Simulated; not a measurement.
Input (CCSD(T)/aug-cc-pVDZ):

Input:
```yaml
crystal:
  periodic: [false, false, false]
  atoms:
    - {symbol: Ga, position_ang: [-0.00000000, -0.00000000, -1.36955424]}
    - {symbol: Ga, position_ang: [0.00000000, 0.00000000, 1.36955424]}
basis:
  gaussian:
    orbitals: aug-cc-pVDZ
total_charge: 1
magnetization: {spin_polarized: true, initial_magnetization: 1}
correlation: {method: ccsd_t, electrons: outside_noble_gas}
```

End of the output:

```
integrals: 0.09 GiB planned
819 factors; integrals over basis functions are off by at most 5.1e-4 eV
mean field: 0.40 GiB planned
mean field evaluation 1: about -104659.9867 eV, gradient 3.8e0 eV
mean field evaluation 2: about -104659.9995 eV, gradient 3.8e0 eV
mean field evaluation 4: about -104660.1627 eV, gradient 4.2e-1 eV
mean field evaluation 8: about -104660.1692 eV, gradient 4.8e-3 eV
mean field evaluation 16: about -104660.1692 eV, gradient 1.5e-4 eV
mean field evaluation 32: about -104660.2236 eV, gradient 5.0e-1 eV
mean field evaluation 64: about -104660.1692 eV, gradient 1.1e-4 eV
mean field evaluation 96: about -104660.5393 eV, gradient 1.5e0 eV
mean field evaluation 128: about -104660.1630 eV, gradient 3.2e-1 eV
mean field evaluation 160: about -104660.7374 eV, gradient 8.0e-1 eV
mean field evaluation 192: about -104657.8027 eV, gradient 3.3e-3 eV
mean field evaluation 224: about -104660.7623 eV, gradient 3.6e-3 eV
mean field evaluation 256: about -104657.8002 eV, gradient 2.5e-1 eV
mean field -104660.76228960 eV, -3846.2120725301 hartree, gradient 1.4e-6 eV, S^2 0.794958; 13 other end points of the search recorded, 0 dependent functions left out
determinant -104660.76228960 eV, -3846.2120725301 hartree, with singles and doubles -104663.06785494 eV, -3846.2968004935 hartree
determinant -104660.16919940 eV, -3846.1902768672 hartree, with singles and doubles -104662.66396249 eV, -3846.2819577200 hartree
determinant -104657.80272879 eV, -3846.1033106764 hartree, with singles and doubles -104660.56744965 eV, -3846.2049122942 hartree
determinant -104660.76228960 eV, -3846.2120725301 hartree, with singles and doubles -104663.06398295 eV, -3846.2966582007 hartree
determinant -104660.16919940 eV, -3846.1902768672 hartree, with singles and doubles -104662.65794246 eV, -3846.2817364879 hartree
28 core orbitals not correlated
reference -104660.76228960 eV, -3846.2120725301 hartree; 3, 2 occupied and 41, 42 virtual orbitals, 819 factors
second order -1.57593396 eV of doubles, -0.00000000 eV of singles
coupled cluster: 0.15 GiB planned
cycle   1  -2.30169262 eV  change    7.3e-7 eV  update   1.9e-6
perturbative correction -0.04419906 eV, -0.0016242855 hartree
Total energy: -104663.10818128 eV, -3846.2982824593 hartree
```
